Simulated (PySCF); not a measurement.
## Shifts of the heteroatoms

Bonds (- single, = double, # triple, : aromatic): C1-Si2, Si2-Si3, Si3-O4, O4-C5, C5=O6, Si3-C7, C7-F8, C7-F9, C7-F10. C1 carries H11, H12, H13; Si2 carries H14, H15; Si3 carries H16; C5 carries H17. Stereochemistry as in C[SiH2][Si@@H](OC=O)C(F)(F)F. H15 is pro-R; H14 is pro-S.

- PBE0/pcSseg-1 with gauge-including orbitals
- geometry: GFN2-xTB
- program: PySCF 2.14
- non-relativistic, one conformer, one averaged value for each set of equivalent atoms, isolated molecule

**Question.** What are the 19F shifts?

**Answer.** 
| atoms | environment | σ (ppm) | δ (ppm) |
| --- | --- | --- | --- |
| F8/F9/F10 | fluorine of a CF3 group | 245.7 | -61.1 |

Shieldings were converted by a linear fit to measured shifts: 19F: δ = 146.13 − 0.903σ +14.6 on sp3 carbon (rms 6.0 ppm, 223 shifts, 7.0 ppm with the 5 outliers that the fit left out vs CFCl3, solution or neat liquid). Occasional misses reach two or three times the rms, and more in compound classes unlike the fitted ones.

On a 300 MHz spectrometer 19F resonates near 282.3 MHz, so 1 ppm is 282.3 Hz.

**Question.** Predict the 29Si NMR data.

**Answer.** 
```json
{"atoms": "Si3", "environment": "silicon bonded to C, O, Si, H", "σ (ppm)": "359.5", "δ (ppm)": "-15.6"}
{"atoms": "Si2", "environment": "silicon bonded to C, Si, 2 H", "σ (ppm)": "424.1", "δ (ppm)": "-68.6"}
```

Shieldings were converted by a linear fit to measured shifts: 29Si: δ = 279.94 − 0.822σ (rms 8.9 ppm, 72 shifts, 25.8 ppm with the 6 outliers that the fit left out vs TMS, solution or neat liquid). A few per cent of atoms miss by over 2 rms, more outside the fitted compound classes.

On a 500 MHz spectrometer 29Si resonates near 99.3 MHz, so 1 ppm is 99.3 Hz.

**Question.** Where does 17O resonate?

**Answer.** 
| atoms | environment | σ (ppm) | δ (ppm) |
| --- | --- | --- | --- |
| O6 | carbonyl oxygen | -121.0 | 377.0 |
| O4 | oxygen bonded to C, Si | 130.9 | 147.4 |

Shieldings were converted by a linear fit to measured shifts: 17O: δ = 266.70 − 0.911σ (rms 10.7 ppm, 155 shifts, 12.2 ppm with the 3 outliers that the fit left out vs liquid water, solution or neat liquid). Occasional misses reach two or three times the rms, and more in compound classes unlike the fitted ones.

On a 500 MHz spectrometer 17O resonates near 67.8 MHz, so 1 ppm is 67.8 Hz.

Run time: the PBE0/pcSseg-1 NMR shielding run behind this (17 atoms in its input) took 85 s on one thread of Intel Xeon at 2.7 GHz, with a peak memory of 0.95 GiB. The host was shared with other jobs.
